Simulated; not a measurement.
Correlation energies from several functionals, in hartree. Species: K [Ar] 4s1; Eu+ [Xe] 4f7 6s1; Zr4+ [Kr]; Al11+ [He]; Am+ [Rn] 5f7 7s1. Method: non-relativistic Kohn-Sham, exchange-only B88, spin-polarised, spherical densities, point nucleus; computed with a radial shooting solver on a logarithmic mesh with Libxc functionals. Every spin shell is full or empty, so the densities are truly spherical. Functionals are evaluated on that one density, not self-consistently.

| functional | K | Eu+ | Zr4+ | Al11+ | Am+ |
|---|---|---|---|---|---|
| PW92 | -1.4878 | -6.1333 | -3.4736 | -0.21708 | -9.9773 |
| VWN5 | -1.4946 | -6.1597 | -3.4892 | -0.21805 | -10.017 |
| PZ | -1.4852 | -6.1260 | -3.4719 | -0.21726 | -9.9808 |
| Chachiyo | -1.4617 | -6.0508 | -3.4271 | -0.21483 | -9.8667 |
| PBE | -0.72956 | -3.4974 | -1.8540 | -0.047964 | -5.9474 |
| LYP | -0.78082 | -3.2175 | -1.8257 | -0.050234 | -5.1300 |
| PW91 | -0.79804 | -3.7699 | -2.0173 | -0.063801 | -6.3707 |
| TPSS | -0.73235 | -3.4971 | -1.8574 | -0.048936 | -5.9431 |
| r2SCAN | -0.72849 | -3.5544 | -1.8592 | -0.044465 | -6.0227 |
| B95 | -0.85353 | -4.3180 | -2.2733 | -0.079666 | -7.4307 |

Run times: 5 timed runs behind this took 0.16 to 0.74 s of wall time each (median 0.41 s), on one thread (processor not recorded).
